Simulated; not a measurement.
**Reading a saddle point**

A first-order saddle point of CH$_{6}$GeS, singlet, PBE0-D4/def2-TZVP, with one imaginary mode of 912i cm⁻¹:

Ge1  (-0.561, 0.884, -0.085)
S2  (1.805, -0.157, -0.989)
C3  (-0.920, -0.818, 0.446)
H4  (0.692, -0.912, -0.331)
H5  (-0.979, 1.448, -1.446)
H6  (0.082, 1.934, 0.827)
H7  (2.375, 0.071, 0.204)
H8  (-0.860, -1.053, 1.503)
H9  (-1.635, -1.397, -0.129)
(Å)

Program: an electronic-structure code. Basis: def2-TZVPP and def2-QZVPP. Cores are frozen in the correlated methods. Filled d shells of the heavier atoms are correlated. The def2 sets are not built for correlating such inner shells, so the correlated values are less sure here. Extrapolation: Hartree–Fock as exp(−7.88 √X), correlation as X^−2.97.

Task: Which contacts change along the imaginary mode, and what lies on either side? (Judge from chemistry; the calculation decides.)

Result: By the calculation: The step is CH₆GeS ([CH3][GeH2][SH]) → CH₄Ge ([CH2][GeH2]) + H₂S, with the molecules in contact on both sides. Shortening one way: S2–H4; lengthening the same way: Ge1–S2, C3–H4.
| pair | one side (Å) | saddle (Å) | other side (Å) |
| --- | --- | --- | --- |
| S2–H4 | 3.57 | 1.50 | 1.34 |
| Ge1–S2 | 2.23 | 2.74 | 3.45 |
| C3–H4 | 1.09 | 1.79 | 3.64 |

Task: Which side is lower, and how far does the saddle lie above each? (An estimate is asked for; the value comes from the calculation.)

Result: By the calculation: The side with Ge1–S2, C3–H4 short is lower by 60.43 kcal/mol; the saddle lies 76.45 kcal/mol above it and 16.02 kcal/mol above the other (CCSD(T) at an estimated basis limit (MP2 extrapolated from triple and quadruple zeta, plus CCSD(T) − MP2 in triple zeta); electronic energies).

The T1 diagnostic stays at or below 0.016. The restricted Hartree–Fock reference is unstable towards an unrestricted one at one or more of these structures.

Labels in which every atom is bracketed show which atoms are joined, not bond orders.

For scale, one of the runs: CCSD(T)/def2-TZVPP, 205 basis functions, launched by `dft run in.yaml --threads 4 --pin off --events-out ev --progress --plain --max-ram 9574MiB`. Hardware: 4 CPU threads of an Arm Neoverse V2, shared host. Wall time 49 s; peak host memory 2.5 GiB.
